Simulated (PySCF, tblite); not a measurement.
Isomers of C2H13N2PSi2, one GFN2-xTB conformer each. Single-point energies are computed at PBE0/pcSseg-1 (PySCF, gas phase, no added dispersion term), electronic only.

```csv
SMILES,GFN2-xTB relative energy (kJ/mol)
N[Si](N)(P)CC[SiH3],156.6
CP(C)(=N)N([SiH3])[SiH3],0.0
```

Conformers: `[NH2:1][Si:2]([NH2:3])([PH2:4])[CH2:5][CH2:6][SiH3:7]` with H–N1–Si2–N3 -154° and 67°, N1–Si2–N3–H -76° and 61°, N1–Si2–P4–H -88° and 179°, N1–Si2–C5–C6 -69°, Si2–C5–C6–Si7 -177°; `[CH3:1][P:2]([CH3:3])(=[NH:4])[N:5]([SiH3:6])[SiH3:7]` with C1–P2–N5–Si6 -135°.

Question: What does PBE0/pcSseg-1 give for the same structures?

Answer: 
| SMILES | PBE0/pcSseg-1 E (Eh) | PBE0/pcSseg-1 (kJ/mol) | GFN2-xTB (kJ/mol) | point group |
| --- | --- | --- | --- | --- |
| N[Si](N)(P)CC[SiH3] | -1113.27993 | 0.0 | 156.6 | C1 |
| CP(C)(=N)N([SiH3])[SiH3] | -1113.24439 | 93.3 | 0.0 | C1 |

GFN2-xTB puts CP(C)(=N)N([SiH3])[SiH3] lowest instead. As drawn, the lower has an Si–C bond, which the higher lacks.

Question: Which frontier levels, dipoles and rotational constants go with these structures?

Answer: 
```tsv
SMILES	HOMO (eV, PBE0/pcSseg-1)	LUMO (eV)	dipole (D)	A, B, C (MHz)
N[Si](N)(P)CC[SiH3]	-6.84	0.62	2.33	2010, 689.0, 616.3
CP(C)(=N)N([SiH3])[SiH3]	-6.40	0.22	3.12	1659, 1395, 977.3
```

Question: What happens when harmonic zero-point energies from GFN2-xTB frequencies are added?

Answer: 
```json
{"SMILES": "N[Si](N)(P)CC[SiH3]", "ZPE (kJ/mol)": "388.2", "electronic (kJ/mol)": "0.0", "with ZPE (kJ/mol)": "0.0"}
{"SMILES": "CP(C)(=N)N([SiH3])[SiH3]", "ZPE (kJ/mol)": "373.9", "electronic (kJ/mol)": "93.3", "with ZPE (kJ/mol)": "79.1"}
```

The zero-point energies span 14.3 kJ/mol. The order is unchanged.

Wall-clock times with 20 atoms in the input: PBE0/pcSseg-1 NMR shielding in PySCF (2 runs), 37 to 88 s each. They ran on one thread of Arm Neoverse N1 or Arm Neoverse V2. Each time covers all that its run computed. The hosts were shared, so the times are rough.
